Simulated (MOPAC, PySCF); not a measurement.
C₂H₄Si, SMILES `C#C[SiH3]`, neutral singlet in the gas phase. 

Cartesian coordinates (Å):
SMILES: C#C[SiH3]
```xyz
7

C      1.9573    -0.1401     0.0041
C      0.7569    -0.0541     0.0016
Si    -1.0700     0.0766    -0.0022
H      3.0219    -0.2163     0.0063
H     -1.6471    -1.1863    -0.5149
H     -1.4754     1.2019    -0.8740
H     -1.5433     0.3184     1.3792
```
Charge 0, multiplicity 1.

All levels are single points at this geometry (ωB97X-D3(BJ)/def2-TZVP); Pople sets use spherical d functions. Orbital energies aren't observables, and empty levels follow the basis.

```csv
level,HOMO (eV),LUMO (eV),gap (eV),dipole (D),"vertical IE, Delta-SCF (eV)"
ωB97X-D3(BJ)/def2-TZVP in PySCF,-10.78,2.08,12.85,0.39,10.84
B3LYP/6-311+G** in PySCF,-8.06,-0.29,7.78,0.26,–
BP86/6-31G* in PySCF,-6.84,-0.61,6.23,0.41,–
M06-2X/6-31G* in PySCF,-9.25,1.39,10.64,0.35,–
HF/3-21G in PySCF,-10.94,4.29,15.23,0.42,–
AM1 in MOPAC,-11.01,1.27,12.28,0.10,–
PM3 in MOPAC,-10.49,0.53,11.02,0.36,–
PM6 in MOPAC,-10.99,0.42,11.41,0.42,–
PM7 in MOPAC,-11.26,1.43,12.70,0.21,–
```
